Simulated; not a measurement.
Coupled-cluster diagnostics for SiC₄.

Geometry of the singlet (r2SCAN-D4/def2-SVP):

Cartesian coordinates in Å:
```
Si 0.658 0.881 -0.480
C -1.127 1.236 0.605
C -0.804 -0.007 0.501
C 0.094 -0.943 0.016
C 1.179 -1.167 -0.642
```

Correlated methods freeze 9 core orbitals. Another isomer (singlet) lies 0.62 eV lower at PBE0-D4/def2-TZVP; other spin states weren't run for this one.

**Question.** Estimate the CCSD(T) correlation energy, the shares of MP2 and (T), T1 and the reference's ⟨S²⟩ for: charge 0, singlet, own geometry in def2-TZVPP; and the rough time on 4 threads of Intel Xeon 6975P-C on a shared host.

**Answer.** 
```
                          state       basis  correlation (eV)  MP2 share (%)  (T) share (%)     T1  ⟨S²⟩ (pure)  wall time
charge 0, singlet, own geometry  def2-TZVPP           -19.898           92.5            6.7  0.018  0.00 (0.00)      5.5 s
```
Customary marks for T1 are 0.02 (closed shells), 0.045 (open shells) and about 0.05 (3d metals). T1 stays under 0.02 throughout.
